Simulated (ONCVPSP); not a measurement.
Which change was made? (Th, ONCV)

thorium (Th), optimised norm-conserving Vanderbilt (ONCV), made with ONCVPSP 4.0.1 (LDA (Perdew-Wang 92), scalar-relativistic). Core [Xe] 4f14 5d10, reference 6s2 6p6 6d2.5 7s1.5. Waves: 6s+7s: rc 2.80 bohr, ncon 4, nbas 8, qcut 4.4 1/bohr, 2 projectors; 6p: rc 2.95 bohr, ncon 3, nbas 6, qcut 4.5 1/bohr, 2 projectors, debl 1.7 Ha; 6d: rc 4.00 bohr, ncon 4, nbas 9, qcut 3.2 1/bohr, 2 projectors, debl 2.7 Ha; f scattering state at 0.13 Ha: rc 3.95 bohr, ncon 3, nbas 6, qcut 2.7 1/bohr, 1 projector. Local part: polynomial inside 2.20 bohr (lpopt 5, dvloc0 0 Ha). Core correction: none.

In the f channel the program set the typed energies aside and used -0.129 Ha.

Cutoffs, loose and tight: the cutoffs (Ha) at which the residual kinetic energy of the hardest occupied pseudo-wave falls to 1 and 0.1 mHa per electron. They do not see the model core or the augmentation charge, which bear on the density cutoff. Test errors are all-electron minus pseudo excitation energies from the reference, over the configurations 6s2 6p6 6d2 7s2; 6s2 6p6 6d2 7s1; 6s2 6p6 6d2 7s0; 6s1 6p6 6d2 7s2; variants that change the core or the reference have their own tests.

The base gives: outcome: generated, projector energies reset by the program; cutoff, loose: 6.3 Ha; cutoff, tight: 8.2 Ha; bound ghosts: none; GHOST(+) flags above zero: s; largest test error (meV): -263.

**Question.** After one change the result is: outcome: generated, projector energies reset by the program; cutoff, loose: 4.8 Ha; cutoff, tight: 7.5 Ha; bound ghosts: none; GHOST(+) flags above zero: s; largest test error (meV): -332. Which change was it?
A. s: qcut 6.6
B. s: qcut 3.7
C. s: qcut 5.6

**Answer.** B. The others give: s: qcut 6.6 → outcome: generated, projector energies reset by the program; cutoff, loose: 12 Ha; cutoff, tight: 14 Ha; bound ghosts: none; GHOST(+) flags above zero: s; largest test error (meV): -31 | s: qcut 5.6 → outcome: generated, projector energies reset by the program; cutoff, loose: 8.5 Ha; cutoff, tight: 11 Ha; bound ghosts: none; GHOST(+) flags above zero: s; largest test error (meV): -163.

Time and hardware: 4 timed runs behind this took 5.7 to 5.9 s of wall time each, on one thread (processor not recorded).
